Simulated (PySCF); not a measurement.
AsH₅Si, SMILES [AsH2][SiH3]. Heavy atoms are numbered as in [SiH3:1][AsH2:2]. Hydrogens are named by the atom that carries them.

Coordinates come from a PBE-D3(BJ)/def2-TZVP optimisation.

Calculation: PBE/def2-TZVPD (PySCF).

Atomic charges (e), one atom of each kind:

```json
[
 {"atom": "Si1 (SiH3)", "meta-Löwdin": "0.27", "IAO": "0.34"},
 {"atom": "As2 (AsH2)", "meta-Löwdin": "-0.10", "IAO": "-0.05"},
 {"atom": "H on Si1", "meta-Löwdin": "-0.07", "IAO": "-0.09"},
 {"atom": "H on As2", "meta-Löwdin": "0.01", "IAO": "-0.01"}
]
```
